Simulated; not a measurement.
All-electron atom: Db in [Rn] 5f14 6d3 7s2.

Method: Dirac Kohn-Sham, PBE, spin-unpolarised, spherical densities, point nucleus; open shells are shared between the two j in proportion to 2j + 1; computed with a radial shooting solver on a logarithmic mesh with Libxc functionals.

Energy parts (eV):
part                       energy
total                 -1082822.51
kinetic                1466889.61
electron-nucleus      -2926985.99
Hartree                 394104.28
exchange-correlation    -16830.40

Orbitals (lengths in bohr, moments of r in powers of bohr; <r^-3> diverges for s and p1/2):
| orbital | occ. | eigenvalue (eV) | <r^-3> | small-component weight |
|---|---|---|---|---|
| 1s1/2 | 2 | -161814.7 | - | 1.76e-01 |
| 2s1/2 | 2 | -31881.08 | - | 4.28e-02 |
| 2p1/2 | 2 | -30832.61 | - | 4.29e-02 |
| 2p3/2 | 4 | -23239.08 | 57760 | 3.38e-02 |
| 3s1/2 | 2 | -8372.620 | - | 1.49e-02 |
| 3p1/2 | 2 | -7903.539 | - | 1.49e-02 |
| 3p3/2 | 4 | -6093.981 | 15210 | 1.22e-02 |
| 3d3/2 | 4 | -5406.486 | 2742 | 1.21e-02 |
| 3d5/2 | 6 | -5074.698 | 1928 | 1.15e-02 |
| 4s1/2 | 2 | -2295.180 | - | 5.69e-03 |
| 4p1/2 | 2 | -2077.464 | - | 5.57e-03 |
| 4p3/2 | 4 | -1575.573 | 4314 | 4.54e-03 |
| 4d3/2 | 4 | -1247.994 | 750.9 | 4.32e-03 |
| 4d5/2 | 6 | -1162.124 | 510.8 | 4.09e-03 |
| 4f5/2 | 6 | -730.7225 | 135.5 | 3.74e-03 |
| 4f7/2 | 8 | -706.2022 | 124.3 | 3.65e-03 |
| 5s1/2 | 2 | -549.8734 | - | 2.05e-03 |
| 5p1/2 | 2 | -457.9241 | - | 1.93e-03 |
| 5p3/2 | 4 | -322.3223 | 1157 | 1.53e-03 |
| 5d3/2 | 4 | -191.7867 | 176.3 | 1.29e-03 |
| 5d5/2 | 6 | -172.1088 | 117.2 | 1.21e-03 |
| 5f5/2 | 6 | -24.8397 | 19.28 | 7.45e-04 |
| 5f7/2 | 8 | -21.5115 | 17.15 | 7.09e-04 |
| 6s1/2 | 2 | -83.6761 | - | 5.25e-04 |
| 6p1/2 | 2 | -54.7235 | - | 4.32e-04 |
| 6p3/2 | 4 | -32.0226 | 176.8 | 2.87e-04 |
| 6d3/2 | 1.2 | -3.6387 | 10.90 | 1.09e-04 |
| 6d5/2 | 1.8 | -2.5201 | 6.207 | 8.81e-05 |
| 7s1/2 | 2 | -6.4373 | - | 6.07e-05 |
| 7p1/2 | 0 | -2.1647 | - | 3.06e-05 |
| 7p3/2 | 0 | -0.9926 | 8.191 | 1.65e-05 |

The highest occupied level is 6d5/2 at -2.520 eV. The density falls to 0.001 e/bohr^3 at r = 4.91 bohr. For comparison, the ionisation energy in NIST's Atomic Spectra Database is 6.8 eV (theoretical). In exact Kohn-Sham theory the highest level is minus the ionisation energy, but local and semilocal functionals leave it too shallow, through self-interaction and a potential that decays too fast; potentials with the right tail come closer.

Beside tabulated values, note that spin-unpolarised runs miss the spin-polarisation part of the exchange energy of open shells.

Time and hardware: the run behind this took 0.25 s of wall time on one thread (processor not recorded).
